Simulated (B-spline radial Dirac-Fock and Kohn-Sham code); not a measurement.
**Compton profile of Rf⁺**

System: Rf⁺, [Rn] 5f14 6d1 7s2 (predicted ground configuration).

Level of theory: the impulse approximation on relativistic Hartree-Fock (Dirac-Fock) wave functions, averaged over the configuration; a radial atomic solver. pz is in atomic units of momentum; subshell profiles are per electron, for a selection of subshells; open shells are spread over both j values by their weights.

```
 pz   J total  J 1s1/2   J 4s1/2   J 6p1/2   J 7s1/2
0.3     10.84  0.00602    0.0929     0.292     0.679
0.4     10.23  0.00602    0.0926     0.290     0.414
0.5     9.732  0.00602    0.0922     0.287     0.229
0.6     9.360  0.00602    0.0917     0.281     0.125
0.8     8.801  0.00602    0.0905     0.262    0.0648
  1     8.268  0.00602    0.0889     0.233    0.0623
1.2     7.712  0.00602    0.0871     0.196    0.0542
1.4     7.187  0.00602    0.0849     0.157    0.0389
1.6     6.733  0.00602    0.0825     0.119    0.0243
1.8     6.357  0.00602    0.0799    0.0867    0.0140
  2     6.045  0.00602    0.0770    0.0611   0.00818
2.5     5.412  0.00602    0.0692    0.0258   0.00429
  3     4.817  0.00601    0.0608    0.0166   0.00415
  4     3.642  0.00601    0.0442    0.0152   0.00221
  5     2.752  0.00600    0.0300   0.00964  0.000754
  7     1.880  0.00597    0.0140   0.00219  0.000475
 10     1.260  0.00591    0.0102   0.00159  0.000141
 15    0.6557  0.00577   0.00660  0.000275  6.04e-05
 20    0.3805  0.00559   0.00195  0.000190  2.18e-05
 30    0.1574  0.00511  0.000993  5.17e-05  6.02e-06
 40   0.07780  0.00454  0.000528  1.21e-05  3.58e-06
 60   0.02627  0.00336  5.37e-05  9.32e-06    < 1e-6
100  0.006679  0.00163  2.76e-05  2.16e-06    < 1e-6
```

Question: What is the peak value J(0), and which subshell contributes most to it?

Answer: J(0) = 12.21. The 7s1/2 subshell gives the largest part, 22 %.

Mean momentum ⟨p⟩ by subshell (a.u.): 1s1/2 145, 2s1/2 51.2, 2p1/2 65.6, 2p3/2 47.8, 3s1/2 24.6, 3p1/2 29.2, 3p3/2 23.9, 3d3/2 28.7, 3d5/2 27.3, 4s1/2 13.2, 4p1/2 14.9, 4p3/2 12.8, 4d3/2 14.5, 4d5/2 13.9, 4f5/2 15.5, 4f7/2 15.2, 5s1/2 6.94, 5p1/2 7.51, 5p3/2 6.46, 5d3/2 6.70, 5d5/2 6.41, 5f5/2 5.60, 5f7/2 5.43, 6s1/2 2.97, 6p1/2 3.03, 6p3/2 2.37, 6d3/2 1.72, 6d5/2 1.61, 7s1/2 0.849.

Values without a named source are computed, but for edge energies of neutral atoms, which are taken from tables.
